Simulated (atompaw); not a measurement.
## u(r) = r·R(r): atom against pseudo-atom (Ra (Z = 88))

Columns: radius, all-electron u(r) and pseudo u(r) of the 7s shell (level -3.28 eV) of radium in the configuration [Xe] 4f14 5d10 6s2 6p6 6d0 7s2 7p0; PBE, scalar-relativistic, PAW (atompaw) scheme, atompaw 4.2.0.5.

```
r (bohr)  all-electron   pseudo
   0.115        0.0771  -0.1316
   0.231       -0.0901  -0.2586
   0.346       -0.0508  -0.3736
   0.462        0.0961  -0.4736
   0.577        0.1572  -0.5532
   0.692        0.1185  -0.6106
   0.808        0.0248  -0.6446
   0.923       -0.0777  -0.6542
   1.038       -0.1632  -0.6409
   1.154       -0.2207  -0.6063
   1.269       -0.2475  -0.5538
   1.385       -0.2472  -0.4861
   1.500       -0.2251  -0.4082
   1.615       -0.1868  -0.3236
   1.731       -0.1367  -0.2353
   1.846       -0.0800  -0.1481
   1.962       -0.0193  -0.0634
   2.077        0.0417   0.0154
   2.192        0.1014   0.0875
   2.308        0.1588   0.1530
   2.423        0.2121   0.2107
   2.538        0.2611   0.2616
   2.654        0.3059   0.3067
   2.769        0.3456   0.3460
   2.885        0.3809   0.3810
   3.000        0.4114   0.4114
```

(1) How many radial nodes do the two functions have?

(2) Is the pseudo-wave norm-conserving?

Answers

(1) The all-electron 7s function has n − l − 1 = 6 (the table is too coarse to show those close to the nucleus); the pseudo-wave has 1, since 1 lower shell of the same l stays in the valence.

(2) No, it belongs to a PAW set: the norm inside the radius is not constrained, and the difference is carried by the augmentation charge.

Cost: the atompaw run behind this took 13 s (wall time) on one thread (processor not recorded).
